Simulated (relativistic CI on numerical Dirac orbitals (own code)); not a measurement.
One change at a time: Cf⁹⁴⁺

Base calculation: Dirac-Coulomb-Breit CI, orbitals from a KLI potential per configuration, a model potential for QED, unscaled Slater integrals.

CI space (outside the closed core 1s2): 2s2, 2s 2p, 2p2, 2p 3s, 2p 3p, 2s 3s, 2s 3p, 2s 3d, 2s 4s, 2s 4p, 2s 4d, 2s 4f, 2s 5s, 2s 5p, 3s2, 2s 5d, 2s 5f, 2s 5g, 3s 3p, 3p2. Levels of other configurations are missing.

The lowest level and the first level of each name with at least 55 % of one term (blank where a level has no safe partner in the second run):

```csv
Level,Base (eV),Shift (eV)
2s2 1S_0,0.0,0.0
2s 2p 3P°_0,293.7,-12.4
2s 2p 3P°_1,335.0,-12.4
2p2 3P_0,800.1,-22.7
2s 2p 3P°_2,5947.6,-13.0
2s 2p 1P°_1,6082.8,-12.8
2p2 3P_1,6382.8,-12.9
2p2 1D_2,6397.4,-12.6
2p2 3P_2,12065.7,-12.9
2p2 1S_0,12167.0,-14.5
2s 3s 3S_1,21835.4,-12.3
2s 3s 1S_0,21894.6,-8.8
2s 3p 3P°_1,21961.9,-11.2
2s 3p 3P°_0,21966.2,-13.3
2p 3s 3P°_0,22186.0,-13.2
2p 3s 3P°_1,22189.2,-14.4
2p 3p 3D_1,22257.0,-12.9
2p 3p 3P_0,22353.0,-17.7
2s 3p 3P°_2,23644.1,-13.1
2s 3p 1P°_1,23654.9,-13.5
2s 3d 3D_1,23687.8,-13.3
2s 3d 3D_2,23691.9,-12.7
```

At this charge energies of transitions that change n are usually good to better than 1 %, and those within a shell (Δn = 0) to a few per cent.

Q: One thing was changed in a second run, which moved the levels as shown. Which?
A. QED terms removed
B. Breit term removed
C. configuration mixing switched off
D. P86 correlation estimate

A: C. Configuration mixing switched off. Without mixing, levels that were pushed by configurations of the same parity and J return to their single-configuration places.

LS names give the leading component of a level, which can be under half, so a name can repeat, a term be missing and a line seem to break the LS rules.

Of two timed runs behind this, the shorter needed 1.4 s of wall time and the longer 1.5 s, on one thread (processor not recorded).
